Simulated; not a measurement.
All-electron atom: neutral fermium in [Rn] 5f12 6f2 (not the ground configuration). Calculated with a radial shooting solver on a logarithmic mesh with Libxc functionals: Dirac Kohn-Sham, LDA (Slater exchange, Perdew-Wang correlation), spin-unpolarised, spherical densities, point nucleus; open shells are shared between the two j in proportion to 2j + 1.

Spin-orbit splittings of the eigenvalues, e(l+1/2) - e(l-1/2), with zeta = 2 splitting/(2l+1) and mean radii in bohr:

\begin{tabular}{lrrrrr}
shell & occ. & splitting (eV) & zeta (eV) & <r> j=l-1/2 & <r> j=l+1/2 \\ \hline
2p & 6 & 5850 & 3900 & 0.03950 & 0.05090 \\
3p & 6 & 1377 & 918.3 & 0.1208 & 0.1412 \\
3d & 10 & 264.3 & 105.7 & 0.1211 & 0.1270 \\
4p & 6 & 374.2 & 249.5 & 0.2760 & 0.3150 \\
4d & 10 & 66.30 & 26.52 & 0.3086 & 0.3197 \\
4f & 14 & 18.42 & 5.262 & 0.3023 & 0.3076 \\
5p & 6 & 97.52 & 65.01 & 0.5836 & 0.6659 \\
5d & 10 & 14.37 & 5.748 & 0.7281 & 0.7563 \\
5f & 12 & 1.973 & 0.5638 & 1.093 & 1.135 \\
6p & 6 & 14.83 & 9.890 & 1.398 & 1.678 \\
6f & 2 & 0.002994 & 0.0008555 & 10.73 & 10.76 \\
\end{tabular}

Timing: the calculation behind this needed 0.33 s of wall time on one thread (processor not recorded).
